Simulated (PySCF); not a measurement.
CH6AlCl2N, neutral, multiplicity 1.

```xyz
11

Al     0.1333    -0.3042     0.0000
Cl     0.2914     0.8571     1.7979
Cl     0.2914     0.8571    -1.7979
C      0.8771    -2.1025     0.0000
H      1.9789    -2.0649     0.0000
H      0.5789    -2.6773    -0.8929
H      0.5789    -2.6773     0.8929
N     -1.8960    -0.5122     0.0000
H     -2.2720    -0.0439    -0.8273
H     -2.2720    -0.0439     0.8273
H     -2.2244    -1.4788     0.0000
```

The structure is a stationary point at PBE0-D3(BJ)/def2-SVP. The structure was generated by enumeration; whether it is a known compound was not checked.

Method: B3LYP/pcSseg-1 (PySCF). Non-relativistic, no solvent.

Task: Give the absolute GIAO shielding of each atom: isotropic value and principal components (ppm). (The exact figures need the calculation; the answer reports its results.)

Result: 
```
atom  σ(iso)    σ11    σ22     σ33   span
----  ------  -----  -----  ------  -----
Al1    419.1  349.6  413.4   494.3  144.7
Cl2    939.7  867.6  906.9  1044.5  176.9
Cl3    939.7  867.6  906.9  1044.5  176.9
C4     190.2  185.5  192.3   192.7    7.3
H5      31.7   27.3   28.9    38.7   11.4
H6      32.1   27.8   29.6    39.0   11.2
H7      32.1   27.8   29.6    39.0   11.2
N8     215.4  202.7  217.6   225.8   23.0
H9      29.2   22.6   27.3    37.5   14.9
H10     29.2   22.6   27.3    37.5   14.9
H11     29.4   23.6   25.8    38.9   15.3
```
